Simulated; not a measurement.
Rf2+, 102 electrons, occupied as [Xe] 4f14 5d10 5f14 6s1.75 6p6 7s2 7p0.25 (fractional occupations, a model configuration).

Calculated with a radial shooting solver on a logarithmic mesh with Libxc functionals: scalar-relativistic Kohn-Sham, LDA (Slater exchange, Perdew-Wang correlation), spin-polarised, spherical densities, point nucleus; open shells are filled with parallel spins first (spin-orbit coupling, left out, can overturn this in heavy ions).

Energy parts (eV):
total: -1047768.20
kinetic: 1321503.73
electron-nucleus: -2733388.52
Hartree: 379750.06
exchange-correlation: -15633.47

Orbitals (lengths in bohr, moments of r in powers of bohr):
orbital  occ.  eigenvalue (eV)   <1/r>
1s up       1        -158222.6   158.2
1s down     1        -158222.6   158.2
2s up       1        -31109.61   37.26
2s down     1        -31109.59   37.26
2p up       3        -24424.88   28.35
2p down     3        -24424.86   28.35
3s up       1        -8165.044   13.48
3s down     1        -8165.028   13.48
3p up       3        -6362.099   11.04
3p down     3        -6362.083   11.04
3d up       5        -5109.780   10.07
3d down     5        -5109.764   10.07
4s up       1        -2239.826   5.903
4s down     1        -2239.802   5.903
4p up       3        -1655.404   4.960
4p down     3        -1655.377   4.960
4d up       5        -1178.439   4.464
4d down     5        -1178.411   4.464
4f up       7        -708.3428   4.122
4f down     7        -708.3157   4.122
5s up       1        -547.5416   2.760
5s down     1        -547.4957   2.760
5p up       3        -357.3862   2.306
5p down     3        -357.3299   2.306
5d up       5        -190.5211   1.944
5d down     5        -190.4370   1.945
6s up       1         -98.9796   1.182
6s down  0.75         -98.7880   1.182
6p up       3         -53.9819  0.9040
6p down     3         -53.8211  0.9034
5f up       7         -38.6141   1.415
5f down     7         -38.4795   1.415
7s up       1         -21.5091  0.4540
7s down     1         -21.3575  0.4550
7p up    0.25         -13.4870  0.3417
7p down     0         -13.2970  0.3417

The highest occupied level is 7p up at -13.487 eV. Summed over all electrons, <r^2> = 63.56 bohr^2, which gives a Langevin (diamagnetic) susceptibility term of -50.3 x 10^-6 cm^3/mol. Spin moment in Bohr magnetons: 0.5.

The calculation behind this needed 0.39 s of wall time on one thread (processor not recorded).
